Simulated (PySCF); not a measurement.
O2S, triplet, geometry from GFN2-xTB (a higher spin typed on purpose: for a closed-shell molecule this is an excited state); HF/6-31G*, TDA in PySCF.

Starting point, a job that works:

Here is a job for PySCF.
```python
from pyscf import gto, scf, tdscf

mol = gto.Mole()
mol.atom = '''
    O    -1.271535    0.423255   -0.005644
    S    -0.014197   -0.373744    0.018905
    O     1.299930    0.324234   -0.032166
'''
mol.basis = '6-31g*'
mol.charge = 0
mol.spin = 2
mol.verbose = 4
mol.build()

mf = scf.UHF(mol)
mf.kernel()
td = mf.TDA()
td.nstates = 5
td.kernel()
td.analyze()
```

It converges to -547.07594 Eh.

Edit:
```diff
 td.nstates = 5
+td.analyze()
 td.kernel()
-td.analyze()
```

Q: What happens when this is run?

A: td.analyze() was called ahead of td.kernel(). The run stops with an error: `TypeError: unsupported operand type(s) for *: 'NoneType' and 'float'`.

Edit:
```diff
 td.nstates = 5
+td.max_cycle = 1
 td.kernel()
```

Q: What does the program do after this edit?

A: td.max_cycle is too small. The run doesn't converge: `TD-SCF states [0, 1, 2, 3, 4] not converged.`.

Edit:
```diff
 mf = scf.UHF(mol)
+mf.max_cycle = 2
 mf.kernel()
```

Q: Predict the outcome of the edited job.

A: The response ran on an unconverged SCF. The run doesn't converge: `WARN: Ground state SCF is not converged`.
